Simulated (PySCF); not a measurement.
Species: C5H10NOS (doublet state).
Geometry (GFN2-xTB, Å), atoms numbered from 1 in this order:
```
atom  x, y, z in Å
C1    -0.1980    0.7395   -1.8462
C2     0.5461    0.1527   -0.8579
C3     1.7479    0.6276   -0.3595
N4     2.4188    0.0577    0.6846
S5    -0.1570   -1.4068   -0.2193
O6     0.9575   -2.1980    0.3488
C7    -0.9720   -0.6374    1.2630
C8    -2.1726    0.1809    0.8439
H9    -1.0892    0.2679   -2.2138
H10    0.0947    1.6745   -2.2881
H11    2.1625    1.5400   -0.7689
H12    2.1610   -0.9127    0.8623
H13    3.3970    0.2783    0.7751
H14   -1.2573   -1.4779    1.8949
H15   -0.2231   -0.0395    1.7785
H16   -2.8785   -0.4366    0.2925
H17   -1.8659    1.0094    0.2082
H18   -2.6805    0.5867    1.7164
```

The hyperfine couplings belong to this conformer and change with its torsions.

As a line formula: `C=C([CH]N)[S@@](=O)CC` [radical].

Computed, not measured: PySCF 2.14.0, UKS B3LYP, pcH-1 on C H N O S, non-relativistic, mean-field spin-orbit, GIAO. One conformer (not necessarily the lowest) at the GFN2-xTB geometry, without solvent, vibrations or thermal averaging. Couplings are sensitive to structure, and on GFN2-xTB geometries they can be far from those on DFT ones. No stability test was run, so a lower SCF solution isn't excluded.

(1) Give the principal g shifts and their parts.

(2) What are the electron Larmor frequencies g μB B/h along the three axes at 1200 mT?

(3) What effective moment and Curie constant follow for a powder?

(4) At 9.446 GHz, how far is the centre of the isotropic spectrum from where a free electron (g = 2.002319) resonates?

(5) In a frozen sample, at which fields do the three g values resonate at 9.5, 34, 94 and 263 GHz (hyperfine left aside), and which band first spreads them over more than twice a line width of 0.5 mT?

## Answers

(1) 
```
                    Δg (ppm)     1     2     3
relativistic mass correction  -168  -168  -168
            gauge correction    -1    46    26
   orbital Zeeman/spin–orbit    54   723  1268
                       total  -114   601  1127
```

So g = 2.00221, 2.00292, 2.00345 and g_iso = 2.00286; the tensor is rhombic: the two nearest values differ by 42 % of g3 − g1. Axes: g2 points within 13° of the C3–N4 bond.

(2) 33.6280, 33.6400, 33.6489 GHz for g1, g2 and g3, a range of 20.8 MHz.

(3) With the mean of g² = 4.0114 and S(S+1) = 0.75: μ_eff = √(⟨g²⟩S(S+1)) = 1.735 μB and χT = 0.12505·⟨g²⟩·S(S+1) = 0.376 cm³ K/mol (cgs; spin-Hamiltonian part alone).

(4) B = hν/(g μB) with μB/h = 13.99624 MHz/mT gives 337.06 mT for the free electron and 336.97 mT at g_iso, 0.09 mT lower.

(5) 
```tsv
band	GHz	B(g3) mT	B(g2) mT	B(g1) mT	spread mT
X	9.5	338.79	338.88	339.00	0.21
Q	34.0	1212.52	1212.84	1213.27	0.75
W	94.0	3352.27	3353.15	3354.35	2.08
J	263.0	9379.22	9381.68	9385.03	5.81
```

The spread grows in proportion to the frequency. W band is the first where it exceeds 1.0 mT.

The largest Mulliken spin populations are on C1 (+0.63), C3 (+0.45), C2 (-0.17) and N4 (+0.17). Three atoms exceed +0.15. The positive populations add up to 1.26 and the negative ones to -0.26, together 2S = 1. The angles at C1 add up to 360.0°, so it is planar.

The HOMO–LUMO gaps are 4.32 eV among the α and 4.81 eV among the β orbitals.

The SMILES draws the unpaired electron on C3; the largest computed Mulliken spin population is on C1 (0.63 against 0.45).

Time and hardware: the PySCF run behind this (18 atoms in its input) took 2 min of wall time on one thread of Arm Neoverse V1, with a peak memory of 0.99 GiB. The host was shared with other jobs.
